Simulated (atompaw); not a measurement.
## Plane-wave convergence, PAW (atompaw) potential for carbon

atompaw 4.2.0.5 input, output lines left out:

```
C 6
GGA-PBESOL scalarrelativistic loggrid 1500 logderivrange -3 5 201
2 2 0 0 0 0
2 1 2
0 0 0
c
v
v
2
3.00 2.95 2.80 1.70
y
-0.15
n
y
1.3
n
y
-0.1
y
0.2
n
custom rrkj gramschmidtortho besselshape
bessel
1.35
1.35
3.00
3.00
3.00
3.00
```

The pseudo-atom Hamiltonian at the reference potential is diagonalised in spherical Bessel functions j_l(qr) that vanish at 20 bohr, with q² up to the cutoff. All-electron valence levels (Ry): 2s -1.0031, 2p -0.3847.

Task: How do the lowest levels (Ry) of each channel move with the cutoff, and are there ghosts?

Result:

| cutoff (Ry) | s #1 | p #1 | d #1 | f #1 | f #2 | Σ f·Δε (mRy) |
| --- | --- | --- | --- | --- | --- | --- |
| 8 | -1.0001 | -0.3842 | 0.0729 | 0.1169 | 0.2527 | 6.9 |
| 10 | -1.0022 | -0.3846 | 0.0729 | 0.1169 | 0.2527 | 2.0 |
| 12 | -1.0028 | -0.3846 | 0.0729 | 0.1169 | 0.2527 | 0.9 |
| 15 | -1.0029 | -0.3846 | 0.0729 | 0.1169 | 0.2527 | 0.5 |
| 18 | -1.0029 | -0.3846 | 0.0729 | 0.1169 | 0.2527 | 0.4 |
| 400 | -1.0031 | -0.3847 | 0.0729 | 0.1169 | 0.2527 | 0.0 |

Result: no extra level below or beside the all-electron valence levels (s, p, d, f tested); 10 mRy is reached at 8 Ry and 1 mRy at 12 Ry.

Cost: the atompaw run behind this took 2.4 s of wall time on one thread (processor not recorded).
